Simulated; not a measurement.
Calculated with an electronic-structure code (gas phase, PBE0-D4/def2-TZVP geometries, no zero-point term in ΔE). CCSD(T)/CBS adds triple-zeta CCSD(T) − MP2 to the extrapolated MP2 energy (def2 sets, frozen cores). DFT in def2-TZVPP. One conformer a species, not always the lowest.

Consider the substitution at a C–O bond: `COCCOC` + `CO[SiH](S)Cl` → `CO[SiH](Cl)SC` + `COCCO`.

```csv
level,ΔE (kJ/mol)
PBE-D4,-40.7
PBE,-39.6
CCSD/def2-TZVPP,-36.6
MP2/CBS(def2),-49.2
```

**Question.** What does CCSD(T)/CBS give? (Estimate.)

**Answer.** Computed: -43.0 kJ/mol. The listed levels differ from it by 2.3, 3.4, 6.4, -6.2 kJ/mol.

Largest T1 diagnostic among the species: 0.011.

In def2-TZVPP, CCSD(T) changes the Hartree–Fock value by −5.3 kJ/mol (the triples alone add −1.0 kJ/mol) and MP2 changes it by −11.5 kJ/mol.

CCSD(T)/CBS has its own doubt, a few kJ/mol and more with outer-core shells, so smaller differences from it don't rank the levels.

Wall-clock times of runs on species here: PBE0-D4/def2-TZVP vibrational analysis (2 runs), 2.1 to 2.2 min each. They ran on one NVIDIA H100 GPU, with 2 threads of AMD EPYC 7R13. Shared hosts and GPUs; development build.
